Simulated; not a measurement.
The dysprosium ion Dy3+, configuration [Kr] 4d10 4f9 5s2 5p4 6s2 (not the ground configuration). All-electron calculation, scalar-relativistic Kohn-Sham, LDA (Slater exchange, Perdew-Wang correlation), spin-polarised, spherical densities, finite nucleus; open shells are filled with parallel spins first (spin-orbit coupling, left out, can overturn this in heavy ions); Fermi nuclear charge, rms radius 5.2218 fm. Program: a radial shooting solver on a logarithmic mesh with Libxc functionals.

Normalised radial functions P(r) = r R(r), r in bohr:

r,5p down,4f up,6s up
0.001372,0.0019,0.0000,0.0278
0.001859,0.0032,0.0000,0.0350
0.0025,0.0054,0.0000,0.0433
0.003361,0.0088,0.0000,0.0525
0.004519,0.0145,0.0000,0.0620
0.006075,0.0236,0.0000,0.0707
0.008234,0.0385,0.0000,0.0763
0.01107,0.0605,0.0001,0.0752
0.01488,0.0921,0.0002,0.0631
0.02001,0.1341,0.0005,0.0357
0.0269,0.1825,0.0014,-0.0086
0.03646,0.2252,0.0041,-0.0652
0.04902,0.2331,0.0109,-0.1115
0.06591,0.1718,0.0278,-0.1166
0.08861,0.0184,0.0664,-0.0518
0.1201,-0.1980,0.1487,0.0748
0.1615,-0.3355,0.2947,0.1708
0.2171,-0.2344,0.5185,0.1228
0.2919,0.1246,0.7937,-0.0807
0.3924,0.4678,1.0360,-0.2488
0.5318,0.3978,1.1370,-0.1389
0.715,-0.1378,1.0465,0.1953
0.9613,-0.7399,0.8191,0.4009
1.292,-0.9727,0.5418,0.1946
1.738,-0.7616,0.2927,-0.3097
2.355,-0.3733,0.1184,-0.6901
3.166,-0.1130,0.0344,-0.6399
4.257,-0.0182,0.0061,-0.3271
5.723,-0.0013,0.0005,-0.0867
7.694,0.0000,0.0000,-0.0103

5p down: eigenvalue -61.337 eV, 3 radial nodes at r = 0.0911, 0.267, 0.671 bohr, <r> = 1.44 bohr, 90 % of the charge inside 2.09 bohr. 4f up: eigenvalue -48.527 eV, 0 radial nodes, <r> = 0.778 bohr, 90 % of the charge inside 1.31 bohr. 6s up: eigenvalue -27.889 eV, 5 radial nodes at r = 0.0256, 0.101, 0.263, 0.607, 1.46 bohr, <r> = 2.81 bohr, 90 % of the charge inside 3.97 bohr.

Timing: the calculation behind this took 0.34 s (wall time) on one thread (processor not recorded).
